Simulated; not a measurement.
Reactions of CH₇NSSi, SMILES `NCS[SiH3]`.

Isolated molecules relaxed with PBE0-D4/def2-TZVP; ΔE leaves out vibrations. CBS: MP2 limit from def2 TZ/QZ plus the TZ coupled-cluster correction, frozen cores. This one scheme is used for every species. One conformer a species, not always the lowest.

```
                                           reaction  CCSD/CBS(def2) (kcal/mol)
            `NCS[SiH3]` + `BS` → `BSCN` + `[SiH3]S`                       -1.9
    `NCS[SiH3]` + `[AlH3]` → `[AlH2][SiH3]` + `NCS`                       11.3
          `NCS[SiH3]` + `C=N` → `C=NCS[SiH3]` + NH₃                       -7.2
`NCS[SiH3]` + `CN[SiH3]` → `CN[SiH2]CN` + `[SiH3]S`                      -10.1
```

Task: Give the CCSD(T)/CBS values in the same order. (Best estimate.)

Result: Computed: -1.9, 11.6, -7.8, -9.8 kcal/mol.

Largest T1 diagnostic: 0.015, for `BS`.

Wall-clock times of runs on species here: PBE0-D4/def2-TZVP vibrational analysis (11 runs), 6 s to 3.5 min each. They ran on 2 to 4 threads of various AMD EPYC, Arm Neoverse and Intel Xeon processors (where recorded). Some shared hosts; development build.
